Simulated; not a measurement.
All-electron atom: Sm12+ in [Kr] 4d9 4f2 5s2 5p1 (not the ground configuration). Calculated with a radial shooting solver on a logarithmic mesh with Libxc functionals: scalar-relativistic Kohn-Sham, PBEsol, spin-polarised, spherical densities, finite nucleus; open shells are filled with parallel spins first (spin-orbit coupling, left out, can overturn this in heavy ions); Fermi nuclear charge, rms radius 5.0819 fm.

Normalised radial functions P(r) = r R(r), r in bohr:

```
   r/bohr * 4d down (the largest magnitude, 1.4, reaches the edge; | marks zero)
0.0009274                             *
 0.001208                             *
 0.001585                             *
 0.002081                             *
 0.002709                             *
 0.003556                             *
 0.004668                             *
 0.006078                             *
 0.007978                             *
  0.01047                             *
  0.01363                             *
   0.0179                             *
  0.02349                             |*
  0.03059                             |*
  0.04015                             |  *
   0.0527                             |    *
  0.06862                             |       *
  0.09007                             |          *
   0.1182                             |              *
    0.154                             |               *
   0.2021                             |           *
   0.2631                             |  *
   0.3454                  *          |
   0.4533      *                      |
   0.5903  *                          |
   0.7748       *                     |
    1.017                 *           |
    1.324                        *    |
    1.738                            *|
    2.282                             *
    2.971                             *
      3.9                             *
```

4d down: eigenvalue -355.15 eV, 1 radial node at r = 0.278 bohr, <r> = 0.636 bohr, 90 % of the charge inside 0.944 bohr.

The run behind this took 0.23 s on one thread (processor not recorded).
